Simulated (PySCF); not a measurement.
Species: C4H2BrF.
Numbering: `[F:1]/[CH:2]=[C:3]1[CH:4]=[C:5]\1[Br:6]` (hydrogens: H7 on C2; H8 on C4)

Theory: EOM-IP-CCSD/aug-cc-pVDZ in PySCF, restricted Hartree–Fock reference, 14 core orbitals frozen, non-relativistic, gas phase, PBE0-D3(BJ)/def2-SVP geometry.

Hartree–Fock orbital energies give these Koopmans values (eV): HOMO 8.42, HOMO-1 11.94, HOMO-2 12.28, HOMO-3 13.18, HOMO-4 15.17, HOMO-5 15.33, HOMO-6 16.43, HOMO-7 18.32.

What vertical ionisation energies does EOM-IP-CCSD give?

```
leading hole (HF orbital)  Koopmans (eV)  EOM-IP-CCSD (eV)  change (eV)  one-hole share
                     HOMO           8.42              8.22        -0.20            0.96
                   HOMO-1          11.94             11.08        -0.86            0.96
                   HOMO-2          12.28             11.54        -0.74            0.95
                   HOMO-3          13.18             12.12        -1.06            0.95
                   HOMO-5          15.33             13.35        -1.98            0.94
                   HOMO-4          15.17             14.04        -1.13            0.92
                   HOMO-6          16.43             14.66        -1.77            0.94
                   HOMO-7          18.32             15.56        -2.76            0.92
```

Does the order of the lines follow the orbital energies?

No: the HOMO-5 hole (13.35 eV) falls below the HOMO-4 hole (14.04 eV). The corrections run from -2.76 to -0.20 eV, with a mean of -1.31 eV over the 8 lines; no line lies above its Koopmans value.

At what kinetic energies would He I light (21.22 eV) eject these electrons?

13.00 eV (HOMO), 10.14 eV (HOMO-1), 9.68 eV (HOMO-2), 9.10 eV (HOMO-3), 7.87 eV (HOMO-5), 7.18 eV (HOMO-4), 6.56 eV (HOMO-6), 5.66 eV (HOMO-7).

One root was sought for each valence orbital with −ε under 21 eV, eight at most, so deeper holes and satellites are missing; no vibrational structure.

Time and hardware: the PySCF run behind this (8 atoms in its input) took 12 min (wall time) on one thread of Arm Neoverse V1, with a peak memory of 3 GiB. The host was shared with other jobs.
